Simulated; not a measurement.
Reaction (ligand exchange at a Ge–C bond): `C#[C][GeH2][SiH3]` + CH₃NH₂ → `C[NH][GeH2][SiH3]` + `C#C`

Isolated molecules relaxed with PBE0-D4/def2-TZVP; ΔE leaves out vibrations. CCSD(T)/CBS is the MP2 limit (def2-TZVPP, def2-QZVPP) plus CCSD(T) − MP2 in def2-TZVPP, frozen cores. This one scheme is used for every species. Functionals use def2-TZVPP. B3LYP here is the variant with VWN-RPA as its local correlation; programs differ in this. For Ge outer-core shells are correlated without core-valence functions, which leaves a few kJ/mol of doubt a bond. Scalar relativity is left out up to krypton. Each species was taken in one conformer, which may not be the lowest.

```
             level  ΔE (kcal/mol)
            PBE-D4            5.4
            B2PLYP            6.0
               PBE            6.1
              PBE0            6.6
             B3LYP            6.1
CCSD(T)/def2-TZVPP            5.9
    MP2/def2-QZVPP            6.0
SCS-MP2/def2-QZVPP            6.0
```

Question: What does CCSD(T)/CBS give? (Best estimate.)

Answer: The calculation gave: +5.5 kcal/mol. The listed levels differ from it by -0.1, 0.5, 0.6, 1.1, 0.6, 0.4, 0.5, 0.5 kcal/mol.

Largest T1 diagnostic among the species: 0.013.

The D4 term adds −1.1 kcal/mol with B3LYP and −0.7 kcal/mol with PBE0; it sums over pairs of atoms, weighted by their polarisabilities, and B3LYP, whose exchange is more repulsive, gets the larger term.

CCSD(T)/CBS has its own doubt, a few kJ/mol and more with outer-core shells, so smaller differences from it don't rank the levels.

Wall-clock times of runs on species here (4 to 13 atoms): PBE-D4/def2-TZVPP single point (4 runs), 0.4 to 2.3 s each on 2 to 4 threads; PBE0-D4/def2-TZVP relaxation (4 runs), 2.4 to 17 s each on 2 to 4 threads; CCSD(T)/def2-QZVPP single point, 10 s on 2 threads; CCSD(T)/def2-TZVPP single point (4 runs), 1.1 s to 2 min each on 2 to 4 threads. They ran on AMD EPYC 9R45 or Arm Neoverse V1 (where recorded). Some hosts were shared with other jobs. The program was a development build.
